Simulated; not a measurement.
Lr61+, 42 electrons, occupied as [Kr] 4d6. Calculated with a radial shooting solver on a logarithmic mesh with Libxc functionals: Dirac Kohn-Sham, LB94 model potential, spin-unpolarised, spherical densities, finite nucleus; open shells fill j = l - 1/2 first; Fermi nuclear charge, rms radius 5.95 fm (estimated from 0.836 A^(1/3) + 0.57 fm).

Unscreened Slater integrals over Kohn-Sham orbitals (cm^-1). Large and small components are both included.

integral          value
F0(4d5/2,4d5/2)  732780
F2(4d5/2,4d5/2)  370360
F4(4d5/2,4d5/2)  252370
F0(4d5/2,4d3/2)  743870
F2(4d5/2,4d3/2)  374270
G2(4d5/2,4d3/2)  369590
G4(4d5/2,4d3/2)  252050
F0(4d5/2,4p3/2)  724070
F2(4d5/2,4p3/2)  366180
G1(4d5/2,4p3/2)  447210
G3(4d5/2,4p3/2)  288460
F0(4d5/2,4p1/2)  766880
G3(4d5/2,4p1/2)  301620
F0(4d3/2,4d3/2)  755770
F2(4d3/2,4d3/2)  379610
F0(4d3/2,4p3/2)  734570
F2(4d3/2,4p3/2)  368590
G1(4d3/2,4p3/2)  439250
G3(4d3/2,4p3/2)  284820
F0(4d3/2,4p1/2)  780290
G1(4d3/2,4p1/2)  494770
F0(4p3/2,4p3/2)  718350
F2(4p3/2,4p3/2)  369350
F0(4p3/2,4p1/2)  758560
G2(4p3/2,4p1/2)  351780
F0(4p1/2,4p1/2)  811140

Cost: the run behind this took 0.13 s on one thread (processor not recorded).
